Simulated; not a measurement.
Stepwise reaction of `[CH3][In]([Cl])[Cl]` with hydrogen sulfide, as a gas-phase model of exchange steps in deposition or etching. ΔE in kJ/mol.

Computed with an electronic-structure code on PBE0-D4/def2-TZVP structures; ΔE is electronic, products minus reactants. CCSD(T)/CBS adds triple-zeta CCSD(T) − MP2 to the extrapolated MP2 energy (def2 sets, frozen cores). This one scheme is used for every species. Functionals use def2-TZVPP. B3LYP here is the variant with VWN-RPA as its local correlation; programs differ in this. def2 core potentials past Kr. For In outer-core shells are correlated without core-valence functions, which leaves a few kJ/mol of doubt a bond. One conformer a species, not always the lowest.

```
step                                                   reaction  PBE-D4  B3LYP-D4  ωB97M-V  CCSD(T)/CBS
   2  `[CH3][In]([SH])[Cl]` + H₂S → `[CH3][In]([SH])[SH]` + HCl    29.7      35.0     35.0         32.1
```

**Question.** Give the row of step 1, `[CH3][In]([Cl])[Cl]` + H₂S → `[CH3][In]([SH])[Cl]` + HCl. (An estimate is asked.)

**Answer.** Computed: 
```
step                                                   reaction  PBE-D4  B3LYP-D4  ωB97M-V  CCSD(T)/CBS
   1  `[CH3][In]([Cl])[Cl]` + H₂S → `[CH3][In]([SH])[Cl]` + HCl    21.1      26.8     27.0         24.2
```

**Question.** By hand: ΔE of the 2 steps together at CCSD(T)/CBS.

**Answer.** (24.2) + (32.1) = 56.3 kJ/mol, or 28.1 kJ/mol a step.

In ΔE each step is higher than the one before. All are uphill at CCSD(T)/CBS. PBE-D4 differs from CCSD(T)/CBS by -3.1 to -2.4 kJ/mol a step. Isolated molecules leave out the surface, adducts and barriers. Largest T1 diagnostic: 0.013.

Wall times of runs on species here (2 to 9 atoms): PBE-D4/def2-TZVPP single point (5 runs), 0.2 to 2.7 s each; B3LYP-D4/def2-TZVPP single point (5 runs), 0.25 to 6.5 s each; PBE0-D4/def2-TZVP relaxation (5 runs), 0.6 to 28 s each; PBE0-D4/def2-TZVP vibrational analysis (5 runs), 1.5 s to 2.8 min each. They ran on 2 to 4 threads of Arm Neoverse V1 or Intel Xeon Platinum 8375C (where recorded). Some hosts were shared, so the times are rough. The program was a development build.
